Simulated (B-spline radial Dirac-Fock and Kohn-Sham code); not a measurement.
EELS cross sections of the Mc P2 edge

System: neutral moscovium, [Rn] 5f14 6d10 7s2 7p3 (predicted ground configuration). Model: the first Born approximation with generalised oscillator strengths from a Dirac-Hartree-Slater potential (longitudinal and transverse terms; continuum final states only, so no white lines or fine structure). Program: a radial finite-basis atomic code. The edge is taken at 140.8 eV (orbital energy of the model).

The run's input, task.json:

```json
{"items": [{
  "Z": 115,
  "q": 0,
  "cfg": [[1, 0, 2], [2, 0, 2], [2, 1, 6], [3, 0, 2], [3, 1, 6], [3, 2, 10], [4, 0, 2], [4, 1, 6], [4, 2, 10], [4, 3, 14], [5, 0, 2], [5, 1, 6], [5, 2, 10], [5, 3, 14], [6, 0, 2], [6, 1, 6], [6, 2, 10], [7, 0, 2], [7, 1, 3]],
  "A": 290,
  "rrms": 6.1036,
  "do": "eels",
  "beams": [[60, 5], [60, 20], [60, 50], [80, 10], [100, 10], [100, 50], [120, 5], [120, 10], [120, 50], [200, 20], [200, 50], [200, 100], [300, 5], [300, 10]]
}]}
```

Launch: `python xray2_run.py task.json out`

Partial cross sections σ(β, Δ) in barn, integrated over a window Δ above the edge and up to the collection semi-angle β, for parallel illumination:

```
E₀ (kV)  β (mrad)  Δ = 25 eV  Δ = 50 eV  Δ = 100 eV  Δ = 200 eV  Δ = 300 eV
     60         5       5600       8620       11200       12500       12800
     60        20      12100      19500       26400       30500       31500
     60        50      15300      26100       37900       46000       48700
     80        10          ?          ?           ?           ?           ?
    100        10       7160      11300       15200       17300       17900
    100        50      10900      18600       27400       33600       36100
    120         5       4820       7520        9930       11300       11600
    120        10       6730      10700       14300       16500       17000
    120        50       9710      16600       24500       30100       32400
    200        20       7000      11700       16500       19700       20600
    200        50       7290      12400       18400       22700       24500
    200       100       7290      12400       18400       22700       24600
    300         5       4110       6490        8700        9990       10300
    300        10       5290       8580       11800       13700       14200
```

Q: Give the row for 80 kV and 10 mrad.

A: 7750 b for 25 eV, 12200 b for 50 eV, 16300 b for 100 eV, 18600 b for 200 eV, 19100 b for 300 eV.

Values without a named source are computed, but for edge energies of neutral atoms, which are taken from tables.
